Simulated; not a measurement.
Species: Sc II. Configuration: [Ne] 3s2 3p5 3d1 4s1 4f1 (not the ground configuration).

Method: non-relativistic Kohn-Sham, revTPSS, spin-polarised, spherical densities, point nucleus; open shells are filled with parallel spins first; meta-GGA in the generalised Kohn-Sham scheme; computed with a radial shooting solver on a logarithmic mesh with Libxc functionals.

Energy parts (Ry):
total: -1517.07652
kinetic: 1515.68799
electron-nucleus: -3564.31124
Hartree: 607.56670
exchange-correlation: -76.01997

Orbitals (lengths in bohr, moments of r in powers of bohr):
orbital  occ.  eigenvalue (Ry)      <r>
1s up       1        -323.8827  0.07352
1s down     1        -323.8561  0.07351
2s up       1        -36.32802   0.3453
2s down     1        -36.28739   0.3450
2p up       3        -30.17114   0.3085
2p down     3        -30.11863   0.3083
3s up       1         -5.55334    1.060
3s down     1         -5.34416    1.063
3p up       3         -3.95155    1.130
3p down     2         -3.74369    1.136
3d up       1         -1.55329    1.383
3d down     0         -1.36033    1.407
4s up       1         -1.11502    2.928
4p up       0         -0.78410    3.392
4d up       0         -0.36909    5.396
4f up       1         -0.19123    8.288
5s up       0         -0.38442    7.024

The highest occupied level is 4f up at -2.602 eV. The configuration is held as typed, so some empty levels lie below it. The electron density at the nucleus is 6196 e/bohr^3. The density falls to 0.001 e/bohr^3 at r = 4.12 bohr.

Timing: the calculation behind this took 0.2 s on one thread (processor not recorded).
